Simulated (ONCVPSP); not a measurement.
La (Z = 57) ONCV: all-electron and pseudo phase curves

ONCVPSP 4.0.1 input, shortened (lines: element, Z, core and valence counts, functional; n l f; lmax; l rc ep ncon nbas qcut; lloc lpopt rc5 dvloc0; l nproj debl; icmod fcfact rcfact), LDA (Perdew-Zunger), scalar-relativistic:

```
  La 57.00    9    3        3      upf
    1    0    2.00
    2    0    2.00
    2    1    6.00
    3    0    2.00
    3    1    6.00
    3    2   10.00
    4    0    2.00
    4    1    6.00
    4    2   10.00
    5    0    2.00
    5    1    6.00
    5    2    1.00
    3
    0    1.80    0.00    3    8    3.00
    1    2.65    0.00    4    7    5.80
    2    3.80    0.00    5   10    4.70
    3    3.30    0.05    4    8    3.70
    4    5    1.45    0.00
    0    1    0.60
    1    2    0.80
    2    2    1.70
    3    3    0.70
    3    3.50    1.70
```

In the p channel the program set the typed energies aside and used -1.289, 0.250 Ha. In the f channel the program set the typed energies aside and used -0.636, 0.064, 0.764 Ha.

The phase is arctan(r·R′/R) of the radial function R(r), unwrapped; energies in Ha, scanned from -3 to 5 Ha. A pole is an energy at which the radial function vanishes at the test radius. The pseudo phase is shifted by a multiple of π to meet the all-electron one at the reference energy, and phase errors are pseudo minus all-electron; the curves can meet again beyond the range given. Levels narrower than the energy grid can be missing from the lists of poles.

| channel | radius (bohr) | reference energy (Ha) | poles, all-electron | poles, pseudo | unbroken range about the reference energy with phases within 0.05 rad | phase error 1 Ha above the reference energy (rad) |
| --- | --- | --- | --- | --- | --- | --- |
| s | 1.82 | -1.90 | -0.47 | -2.53, -0.39 | -2.3 to 1.8 | +0.008 |
| p | 2.69 | -1.29 | -1.05, 2.54 | -1.05, 2.42, 3.85 | below 2.9 | -0.000 |
| d | 3.85 | -0.55 | -0.43, 1.09, 3.52 | -0.43, 1.09, 3.50 | below 4.5 | -0.000 |
| f | 3.36 | -0.64 | -0.62, 0.80, 3.06 | -0.62, 0.52, 0.80, 4.58 | below 0.5 | -0.006 |

Note: ghosts flagged at negative energy: s at -69.5 eV; GHOST(+) flagged for f at 15.0 eV, p at 90.1 eV, f at 488.5 eV. A true bound ghost makes a file unfit for plane-wave use.

Phases in the s channel:

| E (Ha) | all-electron | pseudo |
| --- | --- | --- |
| -2.98 | 0.427 | 3.302 |
| -2.76 | 0.026 | 2.750 |
| -2.54 | -0.437 | 1.666 |
| -2.32 | -0.809 | -0.721 |
| -2.10 | -1.052 | -1.046 |
| -1.88 | -1.208 | -1.208 |
| -1.66 | -1.313 | -1.311 |
| -1.44 | -1.388 | -1.383 |
| -1.22 | -1.445 | -1.438 |
| -1.00 | -1.490 | -1.482 |
| -0.78 | -1.527 | -1.518 |
| -0.56 | -1.559 | -1.549 |
| -0.34 | -1.587 | -1.577 |
| -0.12 | -1.613 | -1.604 |
| 0.10 | -1.638 | -1.629 |
| 0.32 | -1.662 | -1.654 |
| 0.54 | -1.687 | -1.680 |
| 0.76 | -1.712 | -1.708 |
| 0.98 | -1.739 | -1.739 |
| 1.20 | -1.769 | -1.776 |
| 1.42 | -1.804 | -1.821 |
| 1.64 | -1.845 | -1.879 |
| 1.86 | -1.895 | -1.961 |
| 2.08 | -1.959 | -2.087 |
| 2.30 | -2.045 | -2.298 |
| 2.52 | -2.167 | -2.685 |
| 2.74 | -2.350 | -3.288 |
| 2.96 | -2.631 | -3.820 |
| 3.18 | -3.031 | -4.125 |
| 3.40 | -3.470 | -4.293 |
| 3.62 | -3.816 | -4.397 |
| 3.84 | -4.046 | -4.466 |
| 4.06 | -4.195 | -4.516 |
| 4.28 | -4.297 | -4.554 |
| 4.50 | -4.370 | -4.584 |
| 4.72 | -4.424 | -4.609 |
| 4.94 | -4.466 | -4.630 |

Time and hardware: the ONCVPSP run behind this took 4.8 s (wall time) on one thread (processor not recorded).
